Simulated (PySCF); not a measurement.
def2 core potentials replace the inner electrons of Sn.

B3LYP has the VWN-RPA correlation part, as in Gaussian. 

Z-matrix (Å, degrees):
```
O
Sn 1 2.0963
Sn 1 2.0964 2 115.61
Sn 1 2.0966 2 115.87 3 -140.01
O 3 2.0969 1 94.79 2 -70.08
Sn 5 2.0964 3 115.64 1 -70.02
Sn 5 2.0964 6 115.91 4 -100.15
O 4 2.0971 1 94.79 2 69.90
O 7 2.0971 5 94.80 6 69.82
Sn 9 2.0968 7 115.84 5 -69.83
O 3 2.3878 1 74.24 2 -142.23
C 11 1.4032 3 121.16 1 -130.16
H 12 1.1058 11 111.52 3 19.09
H 12 1.1059 13 107.35 11 -122.41
H 12 1.1059 13 107.35 14 -115.16
O 2 2.3885 1 74.01 3 142.15
C 16 1.4025 2 120.99 1 130.19
H 17 1.1056 16 111.50 2 -44.26
H 17 1.1056 18 107.38 16 122.39
H 17 1.1056 18 107.39 19 115.22
O 6 2.3898 5 73.99 7 2.08
C 21 1.4023 6 120.93 5 130.08
H 22 1.1055 21 111.47 6 56.46
H 22 1.1056 23 107.40 21 122.38
H 22 1.1056 23 107.39 24 115.25
O 3 2.3900 1 74.29 2 2.10
C 26 1.4035 3 121.11 1 130.11
H 27 1.1060 26 111.52 3 -3.85
H 27 1.1060 28 107.34 26 122.43
H 27 1.1060 28 107.35 29 115.14
```
Charge 0, spin multiplicity 1.

Question: What is the computed HOMO, HOMO–LUMO gap and LUMO (B3LYP-D3(BJ)/def2-SVP // PBE0-D3(BJ)/def2-SVP (PySCF))?

Answer: 
- HOMO = -6.08 eV
- HOMO–LUMO gap = 5.53 eV
- LUMO = -0.55 eV
